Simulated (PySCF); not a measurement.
Computed magnetic data of one metal complex (SC-NEVPT2 in the d shell, PySCF, with spin-orbit coupling):

```json
{"T / K": "2", "χT / cm³ K mol⁻¹": "0.343", "μeff / μB": "1.66"}
{"T / K": "5", "χT / cm³ K mol⁻¹": "0.347", "μeff / μB": "1.67"}
{"T / K": "10", "χT / cm³ K mol⁻¹": "0.355", "μeff / μB": "1.68"}
{"T / K": "20", "χT / cm³ K mol⁻¹": "0.369", "μeff / μB": "1.72"}
{"T / K": "30", "χT / cm³ K mol⁻¹": "0.384", "μeff / μB": "1.75"}
{"T / K": "50", "χT / cm³ K mol⁻¹": "0.414", "μeff / μB": "1.82"}
{"T / K": "75", "χT / cm³ K mol⁻¹": "0.451", "μeff / μB": "1.90"}
{"T / K": "100", "χT / cm³ K mol⁻¹": "0.488", "μeff / μB": "1.98"}
{"T / K": "150", "χT / cm³ K mol⁻¹": "0.561", "μeff / μB": "2.12"}
{"T / K": "200", "χT / cm³ K mol⁻¹": "0.634", "μeff / μB": "2.25"}
{"T / K": "250", "χT / cm³ K mol⁻¹": "0.703", "μeff / μB": "2.37"}
{"T / K": "300", "χT / cm³ K mol⁻¹": "0.766", "μeff / μB": "2.48"}
```

Powder magnetisation at 2 K: 0.15 μB at 0.5 T, 0.30 μB at 1 T, 0.54 μB at 2 T, 0.72 μB at 3 T, 0.89 μB at 5 T, 0.95 μB at 7 T.

Problem. Which of these complexes, all computed at model or optimised geometries, gave the data?
A. [Cu(NCH)6]2+ (d9, octahedral)
B. [Cu(NCH)4]2+ (d9, tetrahedral)
C. [CuI5]3- (d9, square pyramidal)
D. [CuF4]2- (d9, nearly square planar)

Solution. B. [Cu(NCH)4]2+ (d9, tetrahedral) has NEVPT2: 2S+1 = 2, 2.48 μB at 300 K, 1.68 μB at 10 K, 0.95 μB at 7 T. The others: [CuF4]2- (d9, nearly square planar) has NEVPT2: 2S+1 = 2, 1.98 μB at 300 K, 1.93 μB at 10 K, 1.10 μB at 7 T; [Cu(NCH)6]2+ (d9, octahedral) has NEVPT2: 2S+1 = 2, 2.12 μB at 300 K, 2.05 μB at 10 K, 1.20 μB at 7 T; [CuI5]3- (d9, square pyramidal) has NEVPT2: 2S+1 = 2, 2.11 μB at 300 K, 2.04 μB at 10 K, 1.16 μB at 7 T.

The d shell alone is too small an active space for [CuI5]3- (Cu(II) with such soft donors has much ligand-hole, Cu(I)-like character): its levels, fitted parameters, g values and moments show what this model gives and aren't sound predictions.

On [Cu(NCH)4]2+: The ground state is orbitally degenerate in this regular structure, which would distort (Jahn–Teller), so its moment is that of the undistorted model.

Time and hardware: 4 timed runs behind this (inputs of 5 to 19 atoms) needed 2.9 to 88 s of wall time each, on one thread of various Arm Neoverse and Intel Xeon processors. The hosts were shared, so the times are rough.
